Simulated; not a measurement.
The gradient vanishes at this geometry of [BH3N]+.

```xyz
5

B      0.7730    -0.1019    -0.0188
N     -0.5332     0.0703     0.0129
H      1.9327    -0.2548    -0.0470
H     -0.9728     0.9840     0.1369
H     -1.1998    -0.6975    -0.0841
```
Charge +1, spin multiplicity 1.

Task: Is this stationary point a minimum or a saddle point for frozen-core MP2/def2-TZVP, restricted? Give the evidence from the Hessian.

Result: Minimum. Modes (cm⁻¹): 562, 661, 761, 925, 1453, 1605 (the lowest ones). No other multiplicity that converged ends lower.
